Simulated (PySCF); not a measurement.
These compounds are isomers of formula C6H9NO2.

A. `CC(=O)[C@@H]1C[C@H]1NC=O`
B. `C(N/C=C/OC=C)(C)=O`
C. SMILES [H]/N=C\[C@H]1COCCC1=O

Spectrum 1. 1H NMR (400 MHz, computed): δ 11.09 (br s, 1H), 8.14 (d, 1H), 4.52 (m, 1H), 4.28 (m, 1H), 3.72 (m, 1H), 3.62 (m, 1H), 2.78 (m, 1H), 2.64 (m, 1H), 2.11 (m, 1H). 13C{1H} NMR (computed): δ 210.2 (C), 172.5 (CH), 76.9 (CH2), 74.6 (CH2), 68.4 (CH), 48.5 (CH2).

Spectrum 2. 1H NMR (400 MHz, computed): δ 7.31 (m, 1H), 6.40 (m, 1H), 6.40 (d, 1H), 5.51 (br, 1H), 4.79 (m, 1H), 4.37 (m, 1H), 1.93 (s, 3H). 13C{1H} NMR (computed): δ 165.5 (C), 157.6 (CH), 137.5 (CH), 116.5 (CH), 95.9 (CH2), 24.3 (CH3).

Spectrum 3. 1H NMR (400 MHz, computed): δ 8.19 (d, 1H), 4.06 (m, 1H), 3.99 (br, 1H), 2.35 (s, 3H), 1.71 (m, 1H), 1.60 (m, 1H), 0.75 (m, 1H). 13C{1H} NMR (computed): δ 208.9 (C), 160.0 (CH), 36.9 (CH), 34.5 (CH3), 32.1 (CH), 17.8 (CH2).

Level of theory: GIAO PBE0/pcSseg-1 shieldings, GFN2-xTB structure, in PySCF 2.14 (single conformer, non-relativistic, in vacuum, equivalent nuclei averaged).

Shifts are taken against calculated references (same method and geometry level): 1H (σ = 31.72 ppm), 13C (σ = 186.93 ppm) vs TMS. Where no couplings were computed, multiplicities follow the n + 1 count of equivalent neighbours, and m marks all less simple cases (inequivalent or close neighbours, rings, F or P nearby). Acid and N–H amide carbonyl carbons lie up to 10 ppm further downfield in solution (hydrogen bonding). Shifts are as computed. Against solution values, carbons near 30 ppm lie about +3 ppm off and those near 130 ppm about +5 ppm. Of 1211 compounds with measured shifts, 218 miss one by over three times the rms of a fit or turn the order of signals round; such compounds aren't used in these exercises. OH and NH positions are gas-phase values without hydrogen bonding to other molecules.

Match each spectrum to its structure.

Results:

1–C, 2–B, 3–A.

- Spectrum 1 (C): 6 13C signals; δC 210.2 is a ketone carbonyl carbon; δC 76.9 is an sp3 CH2 bonded to O.
- Spectrum 2 (B): 6 13C signals; δC 165.5 is an amide carbonyl carbon; δC 157.6 is an alkene carbon bearing oxygen.
- Spectrum 3 (A): 6 13C signals; δC 208.9 is a ketone carbonyl carbon; δC 160.0 is an amide carbonyl carbon.

Run times: 3 timed runs behind this (PBE0/pcSseg-1 NMR shielding; inputs of 18 atoms) took 27 to 55 s of wall time each, on one thread of Arm Neoverse N1 or Intel Xeon Platinum 8488C (where recorded). Some hosts were shared with other jobs.
